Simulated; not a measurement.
Values are calculated unless marked as measured or tabulated.
All-electron atom: Ra IV in [Hg] 6p5. Code: a radial shooting solver on a logarithmic mesh with Libxc functionals. Model: scalar-relativistic Kohn-Sham, PBE, spin-polarised, spherical densities, point nucleus; open shells are filled with parallel spins first (spin-orbit coupling, left out, can overturn this in heavy ions).

X-ray form factor f0, the Fourier transform of the density (f0(0) = 85):

sin(theta)/lambda (1/angstrom)  f0 (electrons)
0.05                                    84.077
0.1                                     81.525
0.15                                    77.885
0.2                                     73.765
0.25                                    69.634
0.3                                     65.742
0.4                                     58.882
0.5                                     53.020
0.6                                     47.901
0.8                                     39.603
1                                       33.349
1.25                                    27.258
1.5                                     22.499
2                                       16.530

Cost: the calculation behind this needed 0.32 s on one thread (processor not recorded).
